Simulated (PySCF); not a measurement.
A species of formula C9H9FO2 has this rotational fingerprint, computed with PBE0/pcSseg-1 in PySCF (dipole) on a GFN2-xTB geometry, gas phase:

| Item | Value |
| --- | --- |
| Rotational constants | A = 1341, B = 914.4, C = 571.4 MHz |
| Dipole components | \|μa\| = 1.88 D, \|μb\| = 0.30 D, \|μc\| = 1.29 D |
| Inertial defect | -45.02 u·Å² |
| κ | -0.11 |

Question: Which structure is it? (One computed conformer of each.)
A. `[CH3:1][O:2][c:3]1[cH:4][cH:5][cH:6][c:7]2[c:8]1[C@H:9]([F:10])[CH2:11][O:12]2` with C1–O2–C3–C4 -2°
B. `[CH3:1][CH2:2][O:3][C:4](=[O:5])[c:6]1[cH:7][cH:8][cH:9][c:10]([F:11])[cH:12]1` with C1–C2–O3–C4 180°, C2–O3–C4–O5 0°, O3–C4–C6–C7 180°
C. `[CH3:1][O:2][C@:3]1([F:4])[CH2:5][O:6][c:7]2[cH:8][cH:9][cH:10][cH:11][c:12]21` with C1–O2–C3–F4 -65°
D. `[CH3:1][CH2:2][O:3][C:4](=[O:5])[c:6]1[cH:7][cH:8][c:9]([F:10])[cH:11][cH:12]1` with C1–C2–O3–C4 180°, C2–O3–C4–O5 0°, O3–C4–C6–C7 180°
E. `[CH3:1][CH2:2][O:3][C:4](=[O:5])[c:6]1[cH:7][cH:8][cH:9][cH:10][c:11]1[F:12]` with C1–C2–O3–C4 81°, C2–O3–C4–O5 0°, O3–C4–C6–C7 172°
F. `[F:1][CH2:2][c:3]1[cH:4][cH:5][c:6]2[c:7]([cH:8]1)[O:9][CH2:10][CH2:11][O:12]2` with F1–C2–C3–C4 -2°, C6–C7–O9–C10 -15°, C7–O9–C10–C11 45°, O9–C10–C11–O12 -63°, C10–C11–O12–C6 45°

Answer: A. It is COc1cccc2c1[C@H](F)CO2, an asymmetric top, point group C1. The candidates at the same level (rigid rotor, commonest isotopes):

```tsv
SMILES	A (MHz)	B (MHz)	C (MHz)	μa (D)	μb (D)	μc (D)	Δ (u·Å²)	point group	rotor
CCOC(=O)c1ccc(F)cc1	2609	435.1	374.7	1.28	1.71	0.00	-6.31	Cs	near-prolate asymmetric top
FCc1ccc2c(c1)OCCO2	2636	537.9	454.1	2.78	1.34	0.05	-18.24	C1	near-prolate asymmetric top
COc1cccc2c1[C@H](F)CO2	1341	914.4	571.4	1.88	0.30	1.29	-45.02	C1	asymmetric top
CCOC(=O)c1ccccc1F	2013	603.8	487.9	1.00	0.68	0.56	-52.26	C1	asymmetric top
CCOC(=O)c1cccc(F)c1	1726	532.1	408.8	0.36	0.60	0.00	-6.31	Cs	asymmetric top
CO[C@]1(F)COc2ccccc21	1584	849.0	651.5	0.35	1.49	0.70	-138.54	C1	asymmetric top
```

`CO[C@]1(F)COc2ccccc21` has A 18 % too high; `CCOC(=O)c1ccc(F)cc1` has A 94 % too high; `CCOC(=O)c1ccccc1F` has A 50 % too high; `FCc1ccc2c(c1)OCCO2` has A 97 % too high; `CCOC(=O)c1cccc(F)c1` has B 42 % too low. No structure here is proved a minimum.

Cost: 6 timed runs behind this (PBE0/pcSseg-1 NMR shielding; inputs of 21 atoms) needed 61 to 86 s of wall time each (median 65 s), on one thread (processor not recorded).
